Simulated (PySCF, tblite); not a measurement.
Isomers of C7H12NP. Calculated harmonic vibrations of the isolated species, GFN2-xTB (tblite), most abundant isotopes, no scaling. Errors from tens to a few hundred cm⁻¹ against measured bands are possible. One conformer each.

Electronic energies: PBE0/pcSseg-1 single points on the GFN2-xTB geometries (PySCF, gas phase).

```csv
SMILES,"electronic energy, lowest = 0 (kcal/mol)"
CCc1cpcn1CC,1.9
Cc1cn(C(C)C)cp1,0.7
C=CCP(C)CCC#N,28.0
Cc1cc(C)p(N)c1C,10.1
Cc1ccp(N(C)C)c1,34.6
CC[C@H](C)n1ccpc1,1.7
Cc1cpcn1C(C)C,0.0
```

Q: How do GFN2-xTB zero-point energies change the relative energies?

A: 
```
           SMILES  ZPE (kcal/mol)  of it from modes above 1550 cm⁻¹  electronic (kcal/mol)  with ZPE, lowest = 0 (kcal/mol)  lowest mode (cm⁻¹)  rings
    Cc1cpcn1C(C)C           110.6                              52.2                    0.0                              0.0                  36      1
  Cc1cn(C(C)C)cp1           110.3                              52.1                    0.7                              0.4                  41      1
CC[C@H](C)n1ccpc1           110.9                              52.2                    1.7                              2.0                  43      1
      CCc1cpcn1CC           111.0                              52.0                    1.9                              2.3                  77      1
  Cc1cc(C)p(N)c1C           107.8                              57.4                   10.1                              7.2                  42      1
    C=CCP(C)CCC#N           106.6                              57.3                   28.0                             24.0                  40      0
  Cc1ccp(N(C)C)c1           108.2                              53.9                   34.6                             32.2                  39      1
```

The zero-point energies span 4.4 kcal/mol, from `C=CCP(C)CCC#N` to `CCc1cpcn1CC`. The order is unchanged.

Q: And how do the electronic energies of GFN2-xTB itself compare?

A: `Cc1cpcn1C(C)C` 0.0; `Cc1cn(C(C)C)cp1` 1.1; `CC[C@H](C)n1ccpc1` 2.9; `CCc1cpcn1CC` 2.0; `Cc1cc(C)p(N)c1C` 18.2; `C=CCP(C)CCC#N` 52.8; `Cc1ccp(N(C)C)c1` 27.3 kcal/mol, lowest = 0. Against the energies above, taken from the same isomer `Cc1cpcn1C(C)C`, the largest difference is 24.8 kcal/mol.

Q: What do entropy and thermal enthalpy add at 298.15 K and 1 bar (rigid rotor, harmonic oscillator, one conformer each)?

A: 
| SMILES | point group | symmetry number | S (cal/(mol K)) | H − H(0) (kcal/mol) | ZPE + H − H(0) − TS (kcal/mol) |
| --- | --- | --- | --- | --- | --- |
| Cc1cpcn1C(C)C | Cs | 1 | 98.4 | 6.96 | 88.2 |
| Cc1cn(C(C)C)cp1 | Cs | 1 | 101.4 | 7.19 | 87.3 |
| CC[C@H](C)n1ccpc1 | C1 | 1 | 98.0 | 6.79 | 88.5 |
| CCc1cpcn1CC | C1 | 1 | 97.8 | 6.87 | 88.7 |
| Cc1cc(C)p(N)c1C | C1 | 1 | 106.6 | 8.02 | 84.0 |
| C=CCP(C)CCC#N | C1 | 1 | 109.7 | 8.08 | 81.9 |
| Cc1ccp(N(C)C)c1 | C1 | 1 | 102.1 | 7.42 | 85.2 |

Wall-clock times with 21 atoms in the input, where recorded: PBE0/pcSseg-1 NMR shielding in PySCF (7 runs), 39 to 83 s each. They ran on one thread of various Arm Neoverse processors (where recorded). Some hosts were shared with other jobs.
